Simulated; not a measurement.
(1) Predict a relaxed structure of Al(OMe2)H3 (C2H9AlO), charge 0, singlet, at PBE0-D4/def2-SVP.

Answers

(1) 
```xyz
13

Al    1.214    1.034   -0.934
O     0.084   -0.281    0.070
C    -1.005   -0.906   -0.591
C    -0.100   -0.100    1.466
H    -0.724   -1.013   -1.646
H    -1.914   -0.287   -0.506
H    -1.184   -1.899   -0.150
H    -0.959    0.563    1.659
H    -0.264   -1.077    1.946
H     0.818    0.356    1.856
H     2.453    1.101    0.081
H     0.218    2.297   -0.950
H     1.365    0.211   -2.303
```
Point group Cs (tolerance 0.1 Å). This is one stationary point.

The PBE0-D4/def2-SVP relaxation behind this (13 atoms in its input) needed 28 s on 4 threads of Arm Neoverse N1. The host was shared, and the program was a development build.
